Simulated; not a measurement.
C2H4GaNO, SMILES `O[C]1([GaH2])C=N1` at its PBE0-D4/def2-TZVP geometry, where that method's forces vanish. The species carries charge 0 and has multiplicity 1.

```xyz
9

O    -0.4699   -1.2039   -1.0439
C    -0.0181   -0.3053   -0.0823
Ga    0.0478    1.5648   -0.6989
C     0.0021   -0.7207    1.3011
N     1.1466   -0.8054    0.7976
H    -0.3878   -2.1036   -0.7061
H    -0.3249    1.9442   -2.1687
H     0.4972    2.6185    0.3717
H    -0.4930   -0.9886    2.2296
```

Question: What forces (eV/Å) does B3LYP-D4/def2-TZVPP give on these atoms in the Gaussian-basis code of the program? (Estimate.)

Answer: Computed: 
```
O1  -0.098 -0.210 -0.202
C2  -0.139  0.260 -0.012
Ga3 -0.001  0.163 -0.065
C4  -0.050 -0.038  0.186
N5   0.283 -0.110  0.190
H6  -0.024 -0.059 -0.046
H7   0.005 -0.002  0.015
H8  -0.004 -0.012 -0.012
H9   0.029  0.009 -0.054
```

B3LYP here is the variant with VWN-RPA as its local correlation; programs differ in this.

Wall-clock times of runs on this molecule (9 atoms): PBE0-D4/def2-TZVPP single point, 2.8 s; PBE0-D4/def2-TZVP relaxation, 2.2 min. They ran on 4 threads of Arm Neoverse V1. The hosts were shared, and the program was a development build.
